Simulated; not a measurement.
Reactions of CH$_{6}$Si, SMILES `C[SiH3]`.

Isolated molecules relaxed with PBE0-D4/def2-TZVP; ΔE leaves out vibrations. CCSD(T)/CBS adds triple-zeta CCSD(T) − MP2 to the extrapolated MP2 energy (def2 sets, frozen cores). This one scheme is used for every species, atoms too. Functionals use def2-TZVPP. Open shells (•) are unrestricted, without spin–orbit coupling. Spin–orbit coupling would lower the free atoms: a little for Cl, F. Bonds to Ge, Se are less sure, by a few kJ/mol each and by 10 to 20 or more in all where they break to atoms, as the def2 sets lack core-valence functions. Scalar relativity is left out up to krypton. Each species was taken in one conformer, which may not be the lowest.

| reaction | CCSD(T)/CBS(def2) (kJ/mol) |
| --- | --- |
| `C[SiH3]` + `[OH]`• → `C[SiH2]`• + H₂O | -119 |
| `C[SiH3]` + `CB(O)S` → `CB(S)O[SiH3]` + CH₄ | -93 |
| `C[SiH3]` + `[OH][GeH2][SH]` → `C[S][GeH2][OH]` + SiH₄ | ? |
| `C[SiH3]` + `NC(O)(O)F` → `OC(O)(F)N[SiH3]` + CH₄ | ? |
| `C[SiH3]` + `C[SeH]` → `C[Se][SiH3]` + CH₄ | -69 |
| `C[SiH3]` + F• → `[CH2][SiH3]`• + H–F | -140 |
| `C[SiH3]` + `[OH][GeH2][O][SiH3]` → `[SiH3][O][GeH2][O][SiH3]` + CH₄ | -108 |
| `C[SiH3]` + `C=N[SiH2]C` → `C=N[SiH](C)[SiH3]` + CH₄ | -3 |
| `C[SiH3]` + `O[Si](O)(F)O[SiH3]` → `O[Si](F)(O[SiH3])O[SiH3]` + CH₄ | -111 |
| `C[SiH3]` + Cl• → `C[SiH2]`• + HCl | ? |

Task: Fill in the missing values. (An estimate is asked.)

Result: The calculation gave: `C[SiH3]` + `[OH][GeH2][SH]` → `C[S][GeH2][OH]` + SiH₄: +57.0 kJ/mol; `C[SiH3]` + `NC(O)(O)F` → `OC(O)(F)N[SiH3]` + CH₄: -49.1 kJ/mol; `C[SiH3]` + Cl• → `C[SiH2]`• + HCl: -40.3 kJ/mol.

Largest T1 diagnostic: 0.013, for `C=N[SiH](C)[SiH3]`.

Wall-clock times of runs on species here (2 to 14 atoms): PBE0-D4/def2-TZVPP single point (23 runs), 0.15 to 7 s each on 2 to 8 threads, plus one NVIDIA H100 GPU for one of the runs; PBE0-D4/def2-TZVP vibrational analysis (18 runs), 0.8 s to 4 min each on 2 to 8 threads. They ran on various AMD EPYC and Arm Neoverse processors (where recorded). Some hosts and some GPUs were shared, and the program was a development build.
